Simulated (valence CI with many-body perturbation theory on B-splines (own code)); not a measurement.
## Pa83+: what each term of the Hamiltonian does

Computed by configuration interaction combined with many-body perturbation theory (CI+MBPT): six valence electrons over a frozen Dirac-Fock core [He], a basis of 9 s, 9 p, 8 d, 6 f, 3 g, 1 h functions for each j, with the one-electron correlation potential Σ1 (screened to all orders), the two-electron term Σ2, the three-electron term Σ3, Breit, model QED; selected single and double excitations, second order for the rest, scaled by the run's own slope (own B-spline code, finite nucleus).

No measured spectrum was set against this ion. As an estimate, large intervals hold to a few tenths of a per cent, small ones and those within an open d or f shell to about a per cent. Among the levels kept, up to 1900 cm⁻¹ of a level comes from second order outside the variational space, and about a tenth of that is noise between levels of different J, which matters for small intervals.

Each rung adds one term. CI alone is the Dirac-Coulomb CI over the frozen core; QED comes last and gives the full result, which names the levels. Energies are above (2s^2 2p1/2^2 2p3/2^2) J=2 on the same rung, in eV.

Levels are named by their leading jj configuration (3d3/2^4 stands for four electrons in 3d with j = 3/2), which in mixed levels can hold well under half, so a name can repeat and another be missing. Letters in brackets count levels of one name in rising energy.

```csv
Level,CI alone,+ Σ1,+ Σ2,+ Σ3,+ Breit,Full
(2s^2 2p1/2^2 2p3/2^2) J=0,67,67,67,67,84,84
(2s^2 2p1/2 2p3/2^3) J=1,3773,3774,3774,3774,3736,3738
(2s^2 2p1/2 2p3/2^3) J=2,3806,3806,3806,3806,3753,3756
(2s 2p1/2^2 2p3/2^3) J=2,4357,4357,4357,4356,4345,4309
(2s 2p1/2^2 2p3/2^3) J=1,4466,4466,4465,4464,4460,4424
(2s^2 2p3/2^4) J=0,7615,7616,7616,7616,7538,7542
(2s 2p1/2 2p3/2^4) J=0,8148,8148,8148,8148,8101,8068
(2s 2p1/2 2p3/2^4) J=1,8202,8202,8202,8201,8144,8111
(2p1/2^2 2p3/2^4) J=0,8867,8866,8866,8865,8853,8782
(2s^2 2p1/2^2 2p3/2 3s) J=2,13031,13031,13032,13031,13014,13019
(2s^2 2p1/2^2 2p3/2 3s) J=1,13042,13043,13043,13043,13026,13031
(2s^2 2p1/2^2 2p3/2 3p1/2) J=1,13201,13202,13202,13201,13198,13192
(2s^2 2p1/2^2 2p3/2 3p1/2) J=2,13206,13206,13206,13206,13198,13193
(2s^2 2p1/2^2 2p3/2 3p3/2) J=3,14295,14295,14295,14295,14273,14268
(2s^2 2p1/2^2 2p3/2 3p3/2) J=1,14295,14295,14295,14295,14274,14270
(2s^2 2p1/2^2 2p3/2 3p3/2) J=2,14332,14332,14332,14332,14313,14308
(2s^2 2p1/2^2 2p3/2 3p3/2) J=0,14361,14362,14362,14362,14349,14344
(2s^2 2p1/2^2 2p3/2 3d3/2) J=2,14450,14450,14451,14450,14431,14425
(2s^2 2p1/2^2 2p3/2 3d3/2) J=3,14464,14464,14464,14464,14441,14434
(2s^2 2p1/2^2 2p3/2 3d3/2) J=1,14465,14465,14466,14465,14447,14440
(2s^2 2p1/2^2 2p3/2 3d3/2) J=0,14465,14465,14466,14465,14455,14448
(2s^2 2p1/2^2 2p3/2 3d5/2) J=4,14707,14708,14708,14708,14680,14674
(2s^2 2p1/2^2 2p3/2 3d5/2) J=2,14721,14721,14721,14721,14695,14689
(2s^2 2p1/2^2 2p3/2 3d5/2) J=3,14743,14743,14743,14743,14714,14708
(2s^2 2p1/2^2 2p3/2 3d5/2) J=1,14755,14756,14756,14756,14733,14727
(2s^2 2p1/2 2p3/2^2 3s) J=2 [a],16800,16800,16801,16800,16736,16744
(2s^2 2p1/2 2p3/2^2 3s) J=1 [a],16816,16817,16817,16816,16752,16760
(2s^2 2p1/2 2p3/2^2 3s) J=3,16843,16843,16844,16844,16759,16767
(2s^2 2p1/2 2p3/2^2 3s) J=2 [b],16853,16853,16854,16853,16772,16780
(2s^2 2p1/2 2p3/2^2 3s) J=0,16893,16894,16895,16894,16838,16846
(2s^2 2p1/2 2p3/2^2 3s) J=1 [b],16900,16900,16901,16900,16841,16849
```

Q: How does the ionisation energy move along the ladder, and which term matters most?

A: CI alone 25579, + Σ1 25579, + Σ2 25579, + Σ3 25579, + Breit 25550, + QED 25544 eV. The largest step is Breit, -29 eV. NIST lists 25540 ± 190 eV (theoretical).

Run time: the calculation behind this took 7.2 min of wall time on one thread of Intel Xeon at 2.3 GHz. The host was shared with other jobs.
